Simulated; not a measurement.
A geometry optimisation was started from the structure below. [Zn(Et)]+ (intended: SMILES C[CH2][Zn+]), positions of Zn1 and C2 exchanged.

```xyz
8

Zn     0.6219    -0.1529     0.2175
C      1.1808     1.5973     1.2416
C     -0.7284    -0.0629    -0.3595
H      0.7335    -0.8773     1.0268
H      1.4340    -0.1929    -0.5122
H     -0.8314     0.6995    -1.1328
H     -1.5218     0.0158     0.3843
H     -0.8886    -1.0268    -0.8656
```
Charge +1, spin multiplicity 1.

Method: PBE/def2-TZVP, restricted.

After 24 energy evaluations the energy has fallen by 493.2 kcal/mol and the intended bonds are there. Against the start: No longer counted as bonds: Zn1–C3 (1.47 → 2.98 Å), Zn1–H4 (1.09 → 2.46 Å), Zn1–H5 (1.09 → 2.46 Å). Newly counted as bonds: C2–C3 (2.99 → 1.49 Å), C2–H4 (2.52 → 1.10 Å), C2–H5 (2.52 → 1.10 Å). The end point (Cs): minimum.

Final geometry:
```xyz
8

Zn     1.2619    -1.8869     0.4260
C      0.6482     0.0655     0.2033
C     -0.7724     0.1844    -0.2459
H      0.8689     0.4098     1.2231
H      1.4165     0.3837    -0.5147
H     -0.9576     1.2775    -0.3264
H     -1.5027    -0.1999     0.4763
H     -0.9629    -0.2343    -1.2414
```

Bonds are judged by distance (1.2 times the sum of covalent radii, 1.32 for bridging hydrogen, 1.5 where pieces are held stiffly; atoms across a flat four-ring of two O, N, S or halogen bridges, and doubly bridged s-block atoms, are not joined).
